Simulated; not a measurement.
# A barrier at the coupled-cluster level

Start structure (C2H7BClN, closed shell), relaxed at PBE0-D4/def2-TZVP:

```
atom    x (Å)    y (Å)    z (Å)
  B1   0.0408   0.9468   0.2643
  N2   0.6254  -0.1857   0.8164
  C3   0.5217  -1.5549   0.3728
  C4  -0.8858   0.9988  -0.9945
  H5  -0.4518   1.6617  -1.7489
 Cl6   0.4013   2.4923   1.0995
  H7   1.2011  -0.0573   1.6343
  H8   0.0801  -2.1921   1.1449
  H9   1.5020  -1.9650   0.1123
 H10  -0.1110  -1.6126  -0.5110
 H11  -1.8519   1.4374  -0.7277
 H12  -1.0719   0.0307  -1.4623
```

The step: C₂H₇BClN ([CH3][NH][B]([CH3])[Cl]) → CH₂BCl ([CH2][B][Cl]) + CH₅N ([CH3][NH2]) (still joined by a long B–N bond); bonds formed: N2–H5; bonds broken: C4–H5; bonds weakened to dative contacts: B1–N2. Program: an electronic-structure code. Basis: def2-TZVPP and def2-QZVPP. Cores are frozen in the correlated methods. Extrapolation: Hartree–Fock as exp(−7.88 √X), correlation as X^−2.97. Energies below are by CCSD(T) at an estimated basis limit (MP2 extrapolated from triple and quadruple zeta, plus CCSD(T) − MP2 in triple zeta).

Q: What are the electronic barrier and the energy of the step, from the start structure to the end structure? (An estimate is asked for; the value comes from the calculation.)

A: By the calculation: Barrier 79.29 kcal/mol; step energy 45.50 kcal/mol (uphill); reverse barrier, their difference, 33.79 kcal/mol. Barrier and step energy count from the start structure, the reverse barrier from the end structure.

The saddle point: One imaginary mode of 1684i cm⁻¹.
```tsv
pair	start (Å)	saddle (Å)	end (Å)
N2–H5	3.34	1.33	1.02
B1–N2	1.39	1.54	1.58
C4–H5	1.09	1.52	2.55
```

Zero-point energy (harmonic, PBE0-D4): ZPE is 61.51 kcal/mol at the start and 58.13 kcal/mol at the saddle, so the barrier goes from 79.29 to 75.91 kcal/mol.

First-order rate constant out of the start structure at 498 K by transition-state theory, with harmonic vibrational free energies alone and no tunnelling: ΔA‡ = 76.71 kcal/mol, so k = (kB T/h) exp(−ΔA‡/kB T) ≈ 10^-21 s⁻¹ (an order of magnitude at best: rotation, the number of equivalent paths and anharmonicity are left out).

No T1 diagnostic of these runs exceeds 0.012.

Labels in which every atom is bracketed show which atoms are joined, not bond orders.

For scale, one of the runs: CCSD(T)/def2-TZVPP, 264 basis functions, launched by `dft run in.yaml --threads 8 --pin off --events-out ev --progress --plain --max-ram 19148MiB`. Time: 26 s of wall clock on 8 CPU threads of an Intel Xeon 6975P-C; the host was shared. Peak host memory: 7.1 GiB.
